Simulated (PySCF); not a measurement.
Isomers of C7H14O2. Method used: PySCF, PBE0-D3(BJ)/def2-SVP geometry optimisation, gas phase. Energies are electronic, without zero-point or thermal terms, for one conformer each. No frequencies were run at this level. Point groups hold within 0.08 Å.

Question: Rank from lowest to highest electronic energy at this level (kcal/mol).
A. `[CH3:1][CH2:2][CH2:3][CH2:4][O:5][C:6](=[O:7])[CH2:8][CH3:9]` with C1–C2–C3–C4 179°, C2–C3–C4–O5 -178°, C3–C4–O5–C6 -84°, C4–O5–C6–O7 0°, O5–C6–C8–C9 -178° (butyl propanoate)
B. `[CH3:1][CH2:2][CH:3]([CH2:4][CH3:5])[O:6][C:7]([CH3:8])=[O:9]` with C1–C2–C3–C4 178°, C2–C3–C4–C5 -179°, C2–C3–O6–C7 118°, C3–O6–C7–C8 -179° (3-pentyl acetate)
C. `[CH3:1][CH2:2][O:3][C:4](=[O:5])[C@@H:6]([CH3:7])[CH2:8][CH3:9]` with C1–C2–O3–C4 -84°, C2–O3–C4–O5 -1°, O3–C4–C6–C7 127°, C4–C6–C8–C9 61° (ethyl 2-methylbutyrate)
D. `[CH3:1][CH2:2][CH2:3][O:4][C:5](=[O:6])[CH2:7][CH2:8][CH3:9]` with C1–C2–C3–O4 -176°, C2–C3–O4–C5 -83°, C3–O4–C5–O6 -1°, O4–C5–C7–C8 165°, C5–C7–C8–C9 -69° (propyl butanoate)

Answer: B (0.0), C (2.2), D (2.8), A (3.2).

Neighbours under 2.5 kcal/mol apart (CCC(CC)OC(C)=O and CCOC(=O)[C@@H](C)CC; CCOC(=O)[C@@H](C)CC and CCCOC(=O)CCC; CCCOC(=O)CCC and CCCCOC(=O)CC) can change places with a better method, another conformer or zero-point energy.

```tsv
SMILES	E (Eh)	E rel (kcal/mol)	dipole (D)	point group	A, B, C (MHz)
CCC(CC)OC(C)=O	-424.86495	0.0	1.90	near Cs	1636, 1408, 909.3
CCOC(=O)[C@@H](C)CC	-424.86142	2.2	1.58	C1	2317, 1113, 889.6
CCCOC(=O)CCC	-424.86042	2.8	1.55	C1	4820, 644.5, 626.0
CCCCOC(=O)CC	-424.85992	3.2	1.59	C1	4408, 598.0, 572.9
```

Cost: 4 timed runs behind this (PBE0-D3(BJ)/def2-SVP geometry optimisation; inputs of 23 atoms) needed 67 s to 5.1 min of wall time each, on one thread (processor not recorded).
